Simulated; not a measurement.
## Worked example: the barrier

An elementary step of CH8BNO, singlet (CH₅N ([CH3][NH2]) + BH₃O ([BH2][OH]) → CH₆BN ([BH2][NH][CH3]) + H₂O; bonds formed: O2–H5; dative contacts that become bonds: B1–N6; bonds broken: B1–O2, H5–N6). “Start” is the structure reached by relaxing down from the saddle towards the reactants; PBE0-D4/def2-TZVP structures. The saddle:

```
12
angstrom
B 0.4987 -0.7425 0.7592
O 1.5654 0.4567 1.0523
H 1.1069 -1.7782 0.7205
H -0.4087 -0.6626 1.5512
H 1.0896 0.6786 0.0399
N 0.1618 -0.1381 -0.6296
C -1.1791 0.3472 -0.9084
H 1.2529 1.0496 1.7420
H 0.5282 -0.6681 -1.4085
H -1.5083 0.9894 -0.0895
H -1.9063 -0.4666 -0.9991
H -1.2015 0.9344 -1.8302
```

Program: an electronic-structure code. Basis: def2-TZVPP and def2-QZVPP. Cores are frozen in the correlated methods.

Energies in eV:

| quantity | saddle | start |
| --- | --- | --- |
| Hartree–Fock, triple zeta (X = 3) | -5349.30664 | -5350.89584 |
| Hartree–Fock, quadruple zeta (X = 4) | -5349.56383 | -5351.16255 |
| MP2 correlation, X = 3 | -21.43487 | -20.99907 |
| MP2 correlation, X = 4 | -22.89843 | -22.45966 |
| CCSD(T) correlation, X = 3 | -23.19036 | -22.80889 |

Problem. Work out the barrier at the basis limit: extrapolate Hartree–Fock as E(X) = E∞ + A exp(−7.88 √X) and the MP2 correlation as E(X) = E∞ + B X^−2.97 (the exponents that Neese and Valeev fitted for def2-TZVPP and QZVPP), then add CCSD(T) − MP2 in triple zeta.

Solution. Each step is linear, so take the differences first (saddle − start): Hartree–Fock 1.58920 (X = 3) and 1.59872 (X = 4); MP2 correlation -0.43580 and -0.43877; CCSD(T) correlation -0.38147.
Two points give E∞ = E(4) + w [E(4) − E(3)], with w = 1/(exp(7.88 (2 − √3)) − 1) = 0.1377 for Hartree–Fock and w = 1/((4/3)^2.97 − 1) = 0.7407 for the correlation.
Hartree–Fock: 1.59872 + 0.1377 × 0.00952 = 1.6000 eV.
MP2 correlation: -0.43877 + 0.7407 × (-0.00297) = -0.4410 eV.
CCSD(T) − MP2: -0.38147 − (-0.43580) = 0.0543 eV.
Sum: 1.6000 + (-0.4410) + 0.0543 = 1.2133 eV, or 27.98 kcal/mol. Plain CCSD(T) in triple zeta gives 1.2077 eV, so the larger basis shifts the result by 0.0056 eV.

No T1 diagnostic of these runs exceeds 0.012.

Labels in which every atom is bracketed show which atoms are joined, not bond orders.

For scale, one of the runs: CCSD(T)/def2-TZVPP, 236 basis functions, launched by `dft run in.yaml --threads 4 --pin off --events-out ev --progress --plain --max-ram 9574MiB`. The run took 90 s on 4 CPU threads of an Arm Neoverse V2 (shared host), with 4.6 GiB of host memory at its peak.
